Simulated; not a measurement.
`COB(C)O[SiH3]` + `N[CH2][GeH3]` → `[SiH3]N[CH2][GeH3]` + `COB(C)O`  (ligand exchange at the Si–O bond)

Program: an electronic-structure code. Geometries: PBE0-D4/def2-TZVP. ΔE: electronic, gas phase. CCSD(T)/CBS adds triple-zeta CCSD(T) − MP2 to the extrapolated MP2 energy (def2 sets, frozen cores). DFT in def2-TZVPP. B3LYP here is the variant with VWN-RPA as its local correlation; programs differ in this. For Ge outer-core shells are correlated without core-valence functions, which leaves a few kJ/mol of doubt a bond. Scalar relativity is left out up to krypton. One conformer a species, not always the lowest.

Is it downhill or uphill in electronic energy at CCSD(T)/CBS, and by how much? (Best estimate.)

The calculation gave: Uphill: ΔE = +10.3 kcal/mol.

What do these levels give: PBE-D4, PBE0-D4, B3LYP-D4, HF/def2-QZVPP, MP2/CBS(def2), CCSD/CBS(def2)? (Estimate.)

The calculation gave: PBE-D4 8.3, PBE0-D4 9.0, B3LYP-D4 10.2, HF/def2-QZVPP 12.9, MP2/CBS(def2) 9.9, CCSD/CBS(def2) 10.6 kcal/mol.

Largest T1 diagnostic among the species: 0.012.

In def2-TZVPP, CCSD(T) changes the Hartree–Fock value by −2.5 kcal/mol (the triples alone add −0.3 kcal/mol) and MP2 changes it by −2.8 kcal/mol.

Wall-clock times of runs on species here: PBE0-D4/def2-TZVP vibrational analysis (3 runs), 2 to 2.3 min each. They ran on 2 to 4 threads of Intel Xeon Platinum 8488C (where recorded). Some shared hosts; development build.
